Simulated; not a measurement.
Program: an electronic-structure code.

Input file:

```yaml
crystal:
  periodic: [false, false, false]
  atoms:
    - { symbol: Ge, position_ang: [0.224049, 0.018352, 0.244478] }
    - { symbol: Ge, position_ang: [0.350336, 0.001976, 2.67927] }
    - { symbol: H, position_ang: [-1.062689, -0.179632, 3.293791] }
    - { symbol: H, position_ang: [1.253155, -1.168754, 3.141119] }
    - { symbol: H, position_ang: [0.94953, 1.338674, 3.18277] }
    - { symbol: F, position_ang: [1.90002, 0.114805, -0.319476] }
    - { symbol: H, position_ang: [-0.492613, 1.26604, -0.343015] }
    - { symbol: H, position_ang: [-0.356086, -1.288666, -0.363708] }
    - { symbol: H, position_ang: [-3.004666, 0.14214, 0.457803] }
    - { symbol: H, position_ang: [-2.941938, -0.244934, 1.119168] }
basis:
  gaussian: { orbitals: def2-SVP }
hamiltonian:
  xc: pbe
  dispersion: d4
neb:
  order_check: false
  images: 7
  f_tol: 0.05
  max_iterations: 8
  final_atoms:
    - { symbol: Ge, position_ang: [-0.53402244, 0.22348438, -0.7837636] }
    - { symbol: Ge, position_ang: [-0.15944732, -0.23683263, 3.33436644] }
    - { symbol: H, position_ang: [-0.62987177, -0.6301081, 4.76087021] }
    - { symbol: H, position_ang: [1.08027249, -1.07940739, 2.95964056] }
    - { symbol: H, position_ang: [0.17526785, 1.27119851, 3.30895164] }
    - { symbol: F, position_ang: [0.71072371, 0.54669381, 0.43263309] }
    - { symbol: H, position_ang: [0.03599917, 0.7610982, -2.11965465] }
    - { symbol: H, position_ang: [-0.74102846, -1.3102073, -0.80948656] }
    - { symbol: H, position_ang: [-1.80237883, 0.99026454, -0.33759446] }
  initial_path: idpp
```

Run as:

```bash
$ dft run input.yaml --threads 4 --pin off --max-ram 5120MiB --backend cpu --events-out ev --progress --plain --runs-dir out
```

Q: What does the program answer?

A: The input was rejected before any iteration.

```
Error: invalid value for `neb.final_atoms`: lists 9 atoms but crystal.atoms has 10 — the final endpoint must contain the same atoms in the same order
```

Cost: the PBE-D4/def2-SVP path search behind this (10 atoms in its input) lasted 0.03 s of wall time on 4 threads of Arm Neoverse V1. The host was shared, and the program was a development build.
